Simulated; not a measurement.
Reaction (atomization): `O[SiH2]C[SiH2]Cl` → C• + Cl• + 7 H• + O• + 2 Si•

Gas-phase electronic energies from the program, PBE0-D4/def2-TZVP geometries. CBS: MP2 limit from def2 TZ/QZ plus the TZ coupled-cluster correction, frozen cores. This one scheme is used for every species, atoms too. For atomizations the MP2-based limit and the directly extrapolated one differ by several kJ/mol either way, and by 10 to 25 for some Ge, Se and Sn compounds, so smaller differences from it don't rank the levels. Functionals use def2-TZVPP. B3LYP here is the variant with VWN-RPA as its local correlation; programs differ in this. Open shells (•) are unrestricted, without spin–orbit coupling. Spin–orbit coupling would lower the free atoms: a little for C, Cl, O, Si. One conformer a species, not always the lowest.

Q: What is ΔE at CCSD(T)/CBS? (Estimate.)

A: The calculation gave: +4180.6 kJ/mol.

Q: What do these levels give: B3LYP-D4, ωB97X-V, ωB97M-V, CCSD/def2-TZVPP, CCSD(T)/def2-TZVPP, HF/def2-QZVPP? (An estimate is asked.)

A: the program gave: B3LYP-D4 4146.1, ωB97X-V 4188.3, ωB97M-V 4181.9, CCSD/def2-TZVPP 4015.8, CCSD(T)/def2-TZVPP 4065.2, HF/def2-QZVPP 3137.6 kJ/mol.

Largest T1 diagnostic among the species: 0.012.

In def2-TZVPP, CCSD(T) changes the Hartree–Fock value by +935.4 kJ/mol (the triples alone add +49.4 kJ/mol) and MP2 changes it by +984.3 kJ/mol; breaking electron pairs costs correlation energy, which Hartree–Fock lacks. The D4 term adds +47.1 kJ/mol with B3LYP and +24.9 kJ/mol with PBE0; it sums over pairs of atoms, weighted by their polarisabilities, and B3LYP, whose exchange is more repulsive, gets the larger term.

Wall-clock times of runs on species here (12 atoms): PBE0-D4/def2-TZVPP single point, 5.5 s; B3LYP-D4/def2-TZVPP single point, 8.5 s; wB97X-V/def2-TZVPP single point, 11 s; MP2/def2-QZVPP single point, 30 s; PBE0-D4/def2-TZVP relaxation, 67 s; CCSD(T)/def2-TZVPP single point, 4.1 min. They ran on 4 threads of Arm Neoverse V2. The hosts were shared with other jobs. The program was a development build.
